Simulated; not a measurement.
Input (CCSD(T)/aug-cc-pVDZ):

Input:
```yaml
crystal:
  periodic: [false, false, false]
  atoms:
    - {symbol: B, position_ang: [-0.00000000, -0.00000000, -0.65016523]}
    - {symbol: F, position_ang: [0.00000000, 0.00000000, 0.56413896]}
    - {symbol: H, position_ang: [-0.00000000, -0.00000000, -1.82642451]}
basis:
  gaussian:
    orbitals: aug-cc-pVDZ
total_charge: 1
magnetization: {spin_polarized: false}
correlation: {method: ccsd_t, electrons: outside_noble_gas}
output: {forces: true}
```

Output:

```
Functional definition: HF
integrals: 0.02 GiB planned
522 factors; integrals over basis functions are off by at most 8.8e-4 eV
mean field: 0.09 GiB planned
mean field evaluation 1: about -3379.0042 eV, gradient 6.2e1 eV
mean field evaluation 2: about -3379.0055 eV, gradient 6.2e1 eV
mean field evaluation 4: about -3385.3849 eV, gradient 2.4e0 eV
mean field evaluation 8: about -3385.4081 eV, gradient 7.6e-2 eV
mean field evaluation 16: about -3385.4066 eV, gradient 3.1e-1 eV
mean field -3385.40813670 eV, -124.4114543115 hartree, gradient 2.1e-6 eV, S^2 0.000000; 0 other end points of the search recorded, 0 dependent functions left out
2 core orbitals not correlated
reference -3385.40813670 eV, -124.4114543115 hartree; 5, 5 occupied and 48, 48 virtual orbitals, 522 factors
densities: 0.12 GiB planned
second order -7.11166753 eV of doubles, -0.00000000 eV of singles
coupled cluster: 0.10 GiB planned
cycle   1  -7.12155660 eV  change   -9.9e-3 eV  update   7.8e-2
cycle   2  -7.32817918 eV  change   -2.1e-1 eV  update   2.3e-2
cycle   3  -7.38861616 eV  change   -6.0e-2 eV  update   1.3e-2
cycle   4  -7.38244606 eV  change    6.2e-3 eV  update   2.6e-3
cycle   5  -7.38156914 eV  change    8.8e-4 eV  update   8.9e-4
cycle   6  -7.38200185 eV  change   -4.3e-4 eV  update   1.9e-4
cycle   7  -7.38192107 eV  change    8.1e-5 eV  update   4.6e-5
cycle   8  -7.38189789 eV  change    2.3e-5 eV  update   1.3e-5
cycle   9  -7.38190192 eV  change   -4.0e-6 eV  update   4.0e-6
perturbative correction -0.18104706 eV, -0.0066533567 hartree
the calculation of the forces begins
Total energy: -3392.97108568 eV, -124.6893875603 hartree
Atom 0 at    -0.000000    -0.000000    -0.650165 Å, force     0.000000    -0.000000    -1.554504 eV/Å
Atom 1 at     0.000000     0.000000     0.564139 Å, force    -0.000000     0.000000     1.818343 eV/Å
Atom 2 at    -0.000000    -0.000000    -1.826425 Å, force    -0.000000     0.000000    -0.263838 eV/Å
Dipole moment:    -0.000000     0.000000    -0.730731 e Å
```
